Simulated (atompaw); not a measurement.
## iron (Fe) PAW (atompaw): all-electron and pseudo phase curves

iron (Fe), PAW, made with atompaw 4.2.0.5 (LDA (PW92), scalar-relativistic). Core [Ne] 3s2, reference 3p6 3d6 4s2 4p0. Waves: 4s (bound); 4s channel at 2.3 Ry; 3p (bound); 4p (bound, empty); 3d (bound); 3d channel at 0.65 Ry; 4f channel at 0.05 Ry; 4f channel at 1.5 Ry. Local part: troulliermartins scheme with l = 4 at -0.5 Ry, radius 1.90 bohr. Core correction: smooth core density matched at 1.65 bohr. Augmentation charge: sinc compensation charge, radius 2.60 bohr; PAW radius 2.85 bohr; waves and projectors: bloechl.

The phase is arctan(r·u′/u) with u = r·R(r), unwrapped; energies in Ry, scanned from -6 to 5 Ry. A pole is an energy at which the radial function vanishes at the test radius. The pseudo phase is shifted by a multiple of π to meet the all-electron one at the reference energy, and phase errors are pseudo minus all-electron; the curves can meet again beyond the range given. Levels narrower than the energy grid can be missing from the lists of poles. n/a: not evaluated, since a narrow level or a reset projector energy made the automatic matching unsafe.

```tsv
channel	radius (bohr)	reference energy (Ry)	poles, all-electron	poles, pseudo	unbroken range about the reference energy with phases within 0.05 rad	phase error 1 Ry above the reference energy (rad)
s	2.85	-0.40	0.86	0.85, 2.95	below 2.8	-0.001
p	2.85	-0.11	1.73	1.80	n/a	n/a
d	2.85	-0.57	-0.49, 3.29	-0.49, 3.53	below 4.2	+0.000
f	2.85	0.05	3.96	2.48, 4.54	below 2.2	-0.000
```

Phases in the s channel:

```tsv
E (Ry)	all-electron	pseudo
-6.00	1.418	1.418
-5.52	1.411	1.410
-5.04	1.402	1.401
-4.56	1.391	1.391
-4.08	1.378	1.378
-3.60	1.362	1.362
-3.12	1.341	1.341
-2.64	1.312	1.312
-2.16	1.269	1.268
-1.68	1.196	1.195
-1.20	1.037	1.036
-0.72	0.490	0.489
-0.24	-0.925	-0.925
0.24	-1.390	-1.391
0.72	-1.542	-1.543
1.20	-1.628	-1.629
1.68	-1.698	-1.698
2.16	-1.773	-1.774
2.64	-1.884	-1.887
3.12	-2.113	-5.184
3.60	-2.836	-5.775
4.08	-3.974	-6.950
4.56	-4.361	-7.440
```

Run time: the atompaw run behind this took 13 s of wall time on one thread (processor not recorded).
